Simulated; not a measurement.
C2H6ClOY (`C[O][Y]([CH3])[Cl]`). Charge 0, multiplicity 1. Y takes the def2 core potential. All single points use the PBE0-D4/def2-TZVP geometry. It is one conformer, not always the lowest.

```xyz
11

C     2.342    0.002    0.822
O     1.201    0.002    0.029
Y    -0.386   -0.175   -1.161
C    -2.389    0.396   -0.080
Cl   -0.516   -1.696   -3.124
H     3.188   -0.464    0.302
H     2.171   -0.550    1.753
H     2.631    1.026    1.089
H    -2.600   -0.291    0.752
H    -3.262    0.348   -0.744
H    -2.379    1.401    0.363
```

Task: What is the dipole moment at ωB97M-V/def2-TZVPP? (Best estimate.)

Result: Computed: 3.26 D, with components (1.81, 2.47, 1.11) D in this frame, pointing from negative to positive charge.

Task: And with PBE, r2SCAN, B3LYP? (Best estimate.)

Result: the program gave: PBE 3.24 D, r2SCAN 3.30 D, B3LYP 3.27 D.

Task: Give the Mulliken charges with ωB97M-V, r2SCAN, B3LYP in def2-TZVPP. (Estimate.)

Result: Computed: 
```csv
atom,ωB97M-V,r2SCAN,B3LYP
C1,-0.16,0.04,-0.09
O2,-0.52,-0.56,-0.55
Y3,1.02,1.13,1.15
C4,-0.70,-0.59,-0.67
Cl5,-0.33,-0.39,-0.38
H6,0.11,0.05,0.09
H7,0.11,0.05,0.09
H8,0.11,0.05,0.09
H9,0.13,0.08,0.10
H10,0.12,0.07,0.09
H11,0.12,0.07,0.09
```

B3LYP here is the variant with VWN-RPA as its local correlation; programs differ in this.

Wall-clock times of runs on this molecule (11 atoms): PBE0-D4/def2-TZVPP single point, 1.4 s; B97M-V/def2-TZVPP single point, 4.2 s; wB97M-V/def2-TZVPP single point, 6 s; PBE0-D4/def2-TZVP relaxation, 43 s; PBE0-D4/def2-TZVP vibrational analysis, 73 s. They ran on 4 threads of AMD EPYC 9R45. The hosts were shared with other jobs. The program was a development build.
